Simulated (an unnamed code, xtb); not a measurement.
PBE against PBE0 for C2H8AlN (SMILES C[N](C)[AlH2]), multiplicity 1. Each level is taken at its own relaxed geometries (xtb for GFN2-xTB; the unnamed code for the rest; where no basis is named, def2-TZVP; DFT functionals carry a dispersion term only where D3 is named).

The structure compared is the lowest at PBE0 among those that both levels reach and that pass the checks made (modes over 15 cm⁻¹, clear bonding, no singlet with degenerate open orbitals and, where defined, T1 under 0.022 for singlets or 0.03 for open shells and <S²> within 0.1 of the pure value). Its geometry at PBE0:

```xyz
12

C     -0.4594     1.3181    -0.0959
N      0.0754    -0.0167     0.0285
C     -0.8624    -1.0258    -0.4021
Al     1.7005    -0.3760     0.6406
H     -1.3694     1.4467     0.5076
H      0.2701     2.0602     0.2366
H     -0.7261     1.5511    -1.1368
H     -1.7888    -0.9951     0.1893
H     -0.4318    -2.0244    -0.2977
H     -1.1466    -0.8901    -1.4555
H      2.1330    -1.8985     0.7130
H      2.6057     0.8506     1.0722
```
Charge 0, spin multiplicity 1.

| quantity | GFN2-xTB | PBE | PBE0 | PBE − PBE0 |
|---|---|---|---|---|
| lost Al–H; formed N–H (bonds: 1 Al–H, 1 Al–N, 6 C–H, 2 C–N, 1 H–N) (Cs) above C[N](C)[AlH2] (C2v) (kcal/mol) | - | 29.7 | 30.3 | -0.6 |
| lost C–H; formed N–H, C–Al (bonds: 1 Al–C, 2 Al–H, 1 Al–N, 5 C–H, 2 C–N, 1 H–N) (C1) above C[N](C)[AlH2] (C2v) (kcal/mol) | - | 15.2 | 14.8 | +0.4 |
| lost C–H, C–H, C–H, Al–H …; formed C–H, C–H, Al–H, Al–H … (bonds: 3 Al–H, 1 Al–N, 5 C–H, 2 C–N) (Cs) above C[N](C)[AlH2] (C2v) (kcal/mol) | - | 18.7 | 20.0 | -1.4 |
| mean Al–H bond (Å) | 1.541 | 1.594 | 1.584 | +0.009 |
| mean C–H bond (Å) | 1.095 | 1.105 | 1.097 | +0.007 |
| mean N–Al bond (Å) | 1.796 | 1.789 | 1.773 | +0.016 |
| mean N–C bond (Å) | 1.452 | 1.454 | 1.443 | +0.011 |
| highest mode (cm⁻¹) | 2958 | 3028 | 3109 | -82 |
| harmonic zero-point energy (kcal/mol) | 57.54 | 58.22 | 60.10 | -1.88 |

A dash: that level gave no like point that passes the checks.

Energy differences are electronic, without zero-point terms. The ab initio and DFT runs are restricted. Only some starts were tried; other isomers or loose complexes may lie lower. Modes are matched by rank, not by symmetry. 

PBE0 is itself an approximate functional, so these are differences between two approximations. Differences are taken before rounding.
Bonds are judged by distance (1.2 times the sum of covalent radii, 1.32 for bridging hydrogen, 1.5 where pieces are held stiffly; atoms across a flat four-ring of two O, N, S or halogen bridges, and doubly bridged s-block atoms, are not joined).
